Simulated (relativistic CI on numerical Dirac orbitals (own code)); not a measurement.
# Electric-dipole lines of Es²⁴⁺

Method of calculation: Dirac-Coulomb-Breit CI, separate exchange-only KLI orbitals for each configuration, QED by a radiative potential, unscaled Slater integrals (own radial code, finite nucleus).

Configuration list (outside the closed core [Kr] 4d10 4f14): 5s2 5p6 5d7, 5s2 5p6 5d6 5f, 5s2 5p5 5d8, 5s2 5p4 5d9, 5s2 5p6 5d6 6s, 5s2 5p6 5d6 5g, 5s 5p6 5d8, 5s2 5p6 5d6 6p, 5s2 5p6 5d5 6s2, 5s2 5p6 5d5 5f 6s, 5p6 5d9, 5s2 5p6 5d6 6d, 5s2 5p6 5d5 6p2, 5s2 5p6 5d6 7s, 5s 5p5 5d9, 5s 5p6 5d6 6s2. Levels of other configurations are missing.

```csv
λ vac (Å),Lower,Upper,A (s⁻¹),E lower (cm⁻¹),E upper (cm⁻¹)
79.017,5s2 5p6 5d7 4F_7/2 [4],5s2 5p6 5d6 5f 2G°_7/2 [186],3.37e+10,124121,1389673
79.264,5s2 5p6 5d7 4F_7/2 [4],5s2 5p6 5d6 5f 4H°_9/2 [181],2.32e+10,124121,1385733
79.401,5s2 5p6 5d7 4P_5/2 [7],5s2 5p6 5d6 5f 4F°_7/2 [199],7.06e+10,146185,1405620
79.468,5s2 5p6 5d7 4F_7/2 [4],5s2 5p6 5d6 5f 2F°_7/2 [176],3.02e+10,124121,1382482
79.999,5s2 5p6 5d7 4P_3/2 [6],5s2 5p6 5d6 5f 2F°_5/2 [187],5.39e+10,141972,1391994
80.007,5s2 5p6 5d7 4P_5/2 [7],5s2 5p6 5d6 5f 4P°_5/2 [193],6.59e+10,146185,1396078
80.080,5s2 5p6 5d7 2H_9/2 [5],5s2 5p6 5d6 5f 2G°_7/2 [186],5.12e+10,140919,1389673
80.345,5s2 5p6 5d7 4F_7/2 [4],5s2 5p6 5d6 5f 4H°_9/2 [163],6.03e+10,124121,1368751
80.460,5s2 5p6 5d7 4F_7/2 [4],5s2 5p6 5d6 5f 2D°_5/2 [158],5.56e+10,124121,1366980
80.574,5s2 5p6 5d7 2H_9/2 [5],5s2 5p6 5d6 5f 4G°_9/2 [175],2.45e+10,140919,1382019
80.624,5s2 5p6 5d7 2H_9/2 [5],5s2 5p6 5d6 5f 4H°_11/2 [172],9.06e+10,140919,1381243
80.681,5s2 5p6 5d7 4F_9/2 [1],5s2 5p6 5d6 5f 2I°_11/2 [56],1.07e+11,0,1239450
80.727,5s2 5p6 5d7 2H_11/2 [9],5s2 5p6 5d6 5f 2K°_13/2 [194],9.58e+10,159953,1398700
80.942,5s2 5p6 5d7 2D_5/2 [3],5s2 5p6 5d6 5f 4G°_7/2 [69],7.77e+10,36933,1272388
80.954,5s2 5p6 5d7 2D_5/2 [3],5s2 5p6 5d6 5f 2F°_5/2 [68],3.49e+10,36933,1272208
80.984,5s2 5p6 5d7 2F_7/2 [10],5s2 5p6 5d6 5f 4F°_5/2 [197],5.41e+10,169612,1404426
81.153,5s2 5p6 5d7 2P_3/2 [2],5s2 5p6 5d6 5f 2F°_5/2 [60],3.93e+10,22199,1254445
81.236,5s2 5p6 5d7 4F_7/2 [4],5s2 5p6 5d6 5f 4G°_7/2 [149],2.46e+10,124121,1355097
81.566,5s2 5p6 5d7 4F_9/2 [1],5s2 5p6 5d6 5f 4F°_9/2 [50],4.31e+10,0,1225998
81.581,5s2 5p6 5d7 2H_11/2 [9],5s2 5p6 5d6 5f 4H°_9/2 [181],2.87e+10,159953,1385733
81.744,5s2 5p6 5d7 4F_9/2 [1],5s2 5p6 5d6 5f 2G°_9/2 [48],4.27e+10,0,1223329
81.829,5s2 5p6 5d7 2H_11/2 [9],5s2 5p6 5d6 5f 4G°_9/2 [175],3.23e+10,159953,1382019
82.360,5s2 5p6 5d7 2H_9/2 [5],5s2 5p6 5d6 5f 4G°_7/2 [149],3.64e+10,140919,1355097
82.361,5s2 5p6 5d7 2P_3/2 [2],5s2 5p6 5d6 5f 4D°_3/2 [54],4.59e+10,22199,1236370
82.741,5s2 5p6 5d7 4P_5/2 [7],5s2 5p6 5d6 5f 4D°_3/2 [148],6.18e+10,146185,1354770
82.969,5s2 5p6 5d7 4F_9/2 [1],5s2 5p6 5d6 5f 4F°_7/2 [44],5.15e+10,0,1205275
84.631,5s2 5p6 5d7 4F_9/2 [1],5s2 5p6 5d6 5f 4F°_7/2 [34],3.40e+10,0,1181597
88.313,5s2 5p6 5d7 4F_9/2 [1],5s2 5p5 5d8 4D°_7/2 [25],3.68e+10,0,1132335
89.268,5s2 5p6 5d7 2H_11/2 [9],5s2 5p5 5d8 2G°_9/2 [73],3.37e+10,159953,1280180
90.120,5s2 5p6 5d7 4F_9/2 [1],5s2 5p5 5d8 4F°_9/2 [22],2.26e+10,0,1109632
```

Terms are leading LS components. Brackets give the number of a level in order of energy, since labels repeat. The list gives strong lines, with weight on those to low levels, without lines whose two gauges differ by over a factor of 2.5, among the lowest 200 of 2878 levels, so that lines to higher ones, which can be the strongest, are missing. Levels whose partners in the same complex of configurations lie outside the list can be far off, and so can their lines. Rates are taken at the computed energies, electric ones in the length gauge.

At this charge energies of transitions that change n are usually good to better than 1 %, and those within a shell (Δn = 0) to a few per cent. Terms inside the open d or f shell come out 10 to 20 % too wide with unscaled integrals.

LS names give the leading component of a level, which can be under half, so a name can repeat, a term be missing and a line seem to break the LS rules.

The calculation behind this took 1.7 s (wall time) on one thread (processor not recorded).
